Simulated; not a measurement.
Values are calculated unless marked as measured or tabulated.
Valence configurations of Lr3+ (all share [Rn]). Level of theory: non-relativistic Kohn-Sham, r2SCAN, spin-polarised, spherical densities, point nucleus; open shells are filled with parallel spins first (spin-orbit coupling, left out, can overturn this in heavy ions); meta-GGA in the generalised Kohn-Sham scheme; relativity is left out, which matters for an element this heavy (a radial shooting solver on a logarithmic mesh with Libxc functionals). Order these by energy: 5f13.5 7p0.5; 5f12 7s2; 5f12 7s1 7p1; 5f13.5 7s0.5; 5f13.5 6d0.5; 5f13 7s1; 5f13 6d1; 5f12 7p2; 5f11 7s1 7p2; 5f14.

Answer. From the lowest, in eV above it: 5f14 0.000; 5f13.5 6d0.5 11.917; 5f13.5 7s0.5 14.320; 5f13.5 7p0.5 16.513; 5f13 6d1 24.594; 5f13 7s1 29.934; 5f12 7s2 67.652; 5f12 7s1 7p1 71.232; 5f12 7p2 76.410; 5f11 7s1 7p2 120.30. NIST lists [Rn] 5f14 as the ground configuration; this level of theory agrees among the configurations tried. The energies are those of spherical high-spin densities, not of single terms. Relativity is left out, which favours d and f over s occupation in heavy atoms.

Cost: 10 timed runs behind this took 0.26 to 0.28 s of wall time each (median 0.28 s), on one thread (processor not recorded).
